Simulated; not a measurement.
Reactions of CH₆OSiTe, SMILES `[SiH3]OC[TeH]`.

Gas-phase electronic energies from the program, PBE0-D4/def2-TZVP geometries. CCSD(T)/CBS adds triple-zeta CCSD(T) − MP2 to the extrapolated MP2 energy (def2 sets, frozen cores). This one scheme is used for every species. def2 core potentials past Kr. For Ge, Se, Te outer-core shells are correlated without core-valence functions, which leaves a few kJ/mol of doubt a bond. Scalar relativity is left out up to krypton. One conformer a species, not always the lowest.

(1) Order these by ΔE at CCSD(T)/CBS, lowest first. (Best estimate.)
A. `[SiH3]OC[TeH]` + PH₃ → `P[TeH]` + `CO[SiH3]`
B. `[SiH3]OC[TeH]` + `C=C=O` → `O=C=C[TeH]` + `CO[SiH3]`
C. `[SiH3]OC[TeH]` + `C[SiH](N)O` → `C[SiH](N)O[SiH3]` + `OC[TeH]`
D. `[SiH3]OC[TeH]` + `[CH3][GeH2][SiH2]Cl` → `[CH3][GeH2][TeH]` + `[SiH3]OC[SiH2]Cl`
E. `[SiH3]OC[TeH]` + H₂ → H₂Te + `CO[SiH3]`
F. `[SiH3]OC[TeH]` + `[SiH3][SeH]` → `[SeH][SiH2][TeH]` + `CO[SiH3]`
G. `[SiH3]OC[TeH]` + `CN[SiH](O)O` → `CN([SiH3])[SiH](O)O` + `OC[TeH]`

Largest T1 diagnostic: 0.016, for `C=C=O`.

Results:

(1) F (-22.8 kcal/mol), D (-18.4 kcal/mol), A (-15.1 kcal/mol), E (-11.7 kcal/mol), C (-5.0 kcal/mol), B (-2.4 kcal/mol), G (+8.6 kcal/mol).

Wall-clock times of runs on species here: PBE0-D4/def2-TZVP vibrational analysis (12 runs), 0.15 s to 2.5 min each. They ran on 2 to 4 threads of various Arm Neoverse and Intel Xeon processors (where recorded). Some shared hosts; development build.
